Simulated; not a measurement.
A set of 12 reactions (substitution), with CCSD(T)/CBS values in kJ/mol:

```csv
reaction,ΔE
`OCOC[SiH3]` + NH₃ → `NCOC[SiH3]` + H₂O,-5.3
`CB[CH2][AlH2]` + NH₃ → `CBCN` + `[AlH3]`,125.4
`C[NH][Al]([NH2])[OH]` + `[OH][Ge]([OH])([F])[Cl]` → `C[O][Ge]([OH])([F])[Cl]` + `[NH2][Al]([NH2])[OH]`,8.3
`CC(=O)[O][GeH3]` + `[Li][SH]` → `[Li][S]C` + `O=C[O][GeH3]`,69.5
`CCCCOC` + HI → `CCCI` + `COC`,5.9
`FCC(F)Br` + H₂S → `FCS` + `FCBr`,21.7
`[AlH2][CH]([AlH2])[GeH3]` + H₂S → `[AlH2][CH](S)[GeH3]` + `[AlH3]`,95.7
`CB(N)S` + `[CH3][Al]([NH2])[Cl]` → `C[NH][Al]([CH3])[Cl]` + `NBS`,86.4
`OC[O][SnH3]` + H–F → `FC[O][SnH3]` + H₂O,-16.8
`CC#C[SiH3]` + `[OH][GeH3]` → `CC#C[O][GeH3]` + SiH₄,129.8
`C=C[C](=C)[AlH2]` + H₂Te → `C=CC(=C)[TeH]` + `[AlH3]`,36.0
`[SeH]C1=NC1` + H₂Te → `[TeH]C1=NC1` + H₂Se,-12.1
```

Gas-phase electronic energies from the program, PBE0-D4/def2-TZVP geometries. CBS: MP2 limit from def2 TZ/QZ plus the TZ coupled-cluster correction, frozen cores. This one scheme is used for every species. Functionals use def2-TZVPP. B3LYP here is the variant with VWN-RPA as its local correlation; programs differ in this. Elements past krypton have def2 core potentials. For Br, Ge, I, Li, Se, Sn, Te outer-core shells are correlated without core-valence functions, which leaves a few kJ/mol of doubt a bond. Scalar relativity is left out up to krypton. One conformer a species, not always the lowest.

Give the mean, mean absolute and largest difference (level minus CCSD(T)/CBS, kJ/mol) for: PBE-D4, r2SCAN-D4, ωB97M-V, PBE, PBE0, B3LYP, MP2/def2-TZVPP, CCSD(T)/def2-TZVPP, HF/def2-QZVPP, MP2/def2-QZVPP, SCS-MP2/def2-QZVPP, HF/CBS(def2), MP2/CBS(def2), CCSD/CBS(def2). (Best estimate.)

Computed: 
| level | mean | mean absolute | largest |
| --- | --- | --- | --- |
| PBE-D4 | -2.7 | 5.5 | -20.1 |
| r2SCAN-D4 | 1.0 | 4.5 | -10.4 |
| ωB97M-V | 0.3 | 4.4 | -9.9 |
| PBE | -2.5 | 6.5 | -19.2 |
| PBE0 | -0.6 | 5.5 | -15.6 |
| B3LYP | -2.6 | 6.9 | -14.5 |
| MP2/def2-TZVPP | 0.8 | 2.0 | 4.8 |
| CCSD(T)/def2-TZVPP | 1.0 | 2.9 | 5.8 |
| HF/def2-QZVPP | -1.5 | 8.9 | -25.1 |
| MP2/def2-QZVPP | 0.2 | 2.9 | -7.0 |
| SCS-MP2/def2-QZVPP | -1.5 | 1.9 | -4.2 |
| HF/CBS(def2) | -1.5 | 8.9 | -25.1 |
| MP2/CBS(def2) | -0.2 | 4.0 | -8.3 |
| CCSD/CBS(def2) | 0.3 | 1.2 | -3.7 |

The largest T1 diagnostic in the set is 0.015, for `O=C[O][GeH3]` (customary mark 0.02).

CCSD(T)/CBS is a level of theory with its own doubt, and the functionals carry their triple-zeta basis error, so these figures describe this set and don't rank the functionals.

Wall times of runs on species here (2 to 18 atoms): PBE-D4/def2-TZVPP single point (42 runs), 0.2 to 6 s each on 2 to 4 threads, plus one NVIDIA H100 GPU for one of the runs; B97M-V/def2-TZVPP single point (30 runs), 0.45 to 12 s each on 2 to 4 threads, plus one NVIDIA H100 GPU for one of the runs; MP2/def2-QZVPP single point (29 runs), 4.9 to 45 s each on 2 to 4 threads, plus one NVIDIA H100 GPU for 3 of the runs; CCSD(T)/def2-TZVPP single point (42 runs), 0.25 s to 8.6 min each on 2 to 4 threads, plus one NVIDIA H100 GPU for 4 of the runs. They ran on various AMD EPYC, Arm Neoverse and Intel Xeon processors (where recorded). Some hosts and some GPUs were shared, and the program was a development build.
